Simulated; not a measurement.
Reactions of `C[N](C)[AlH][NH2]`.

Calculated with an electronic-structure code (gas phase, PBE0-D4/def2-TZVP geometries, no zero-point term in ΔE). CCSD(T)/CBS is the MP2 limit (def2-TZVPP, def2-QZVPP) plus CCSD(T) − MP2 in def2-TZVPP, frozen cores. This one scheme is used for every species. DFT in def2-TZVPP. B3LYP here is the variant with VWN-RPA as its local correlation; programs differ in this. For Br outer-core shells are correlated without core-valence functions, which leaves a few kJ/mol of doubt a bond. Scalar relativity is left out up to krypton. Each species was taken in one conformer, which may not be the lowest.

```tsv
reaction	B3LYP-D4 (kJ/mol)	MP2/CBS(def2) (kJ/mol)	B2PLYP (kJ/mol)	r2SCAN-D4 (kJ/mol)	CCSD(T)/CBS(def2) (kJ/mol)
`C[N](C)[AlH][NH2]` + `COB(O)Br` → `C[O][AlH][NH2]` + `CN(C)B(O)Br`	-40	-45	-42	-38	-42
`C[N](C)[AlH][NH2]` + `NC1C[SiH2]1` → `CNC1C[SiH2]1` + `C[NH][AlH][NH2]`	-3	-4	-4	-3	-4
`C[N](C)[AlH][NH2]` + `CCC` → `C[CH](C)[AlH][NH2]` + `CNC`	110	111	111	109	108
`C[N](C)[AlH][NH2]` + `CC(O)S` → `COC(C)S` + `C[NH][AlH][NH2]`	-5	0	-4	-5	-1
`C[N](C)[AlH][NH2]` + `BS` → `B[S][AlH][NH2]` + `CNC`	-13	-19	-15	-17	-18
`C[N](C)[AlH][NH2]` + `CB(O)O` → `COB(C)O` + `C[NH][AlH][NH2]`	11	19	12	14	15
`C[N](C)[AlH][NH2]` + `[AlH2][SiH]([SiH3])Cl` → `[NH2][AlH][SiH]([SiH3])Cl` + `C[N](C)[AlH2]`	-20	-18	-19	-19	-18
`C[N](C)[AlH][NH2]` + `BO` → `B[O][AlH][NH2]` + `CNC`	-55	-52	-58	-54	-53
`C[N](C)[AlH][NH2]` + `COB(O)OC` → `COB(OC)OC` + `C[NH][AlH][NH2]`	22	30	23	25	25
`C[N](C)[AlH][NH2]` + `C[SiH](S)Cl` → `C[N](C)[AlH][Cl]` + `C[SiH](N)S`	-34	-35	-35	-35	-36
```

Largest T1 diagnostic: 0.015, for `BS`.

Wall-clock times of runs on species here (5 to 16 atoms): PBE0-D4/def2-TZVPP single point (26 runs), 0.55 to 7 s each on 2 to 4 threads, plus one NVIDIA H100 GPU for 3 of the runs; PBE0-D4/def2-TZVP vibrational analysis (22 runs), 8 s to 5.2 min each on 2 to 4 threads, plus one NVIDIA H100 GPU for 2 of the runs. They ran on various AMD EPYC, Arm Neoverse and Intel Xeon processors (where recorded). Some hosts and some GPUs were shared with other jobs. The program was a development build.
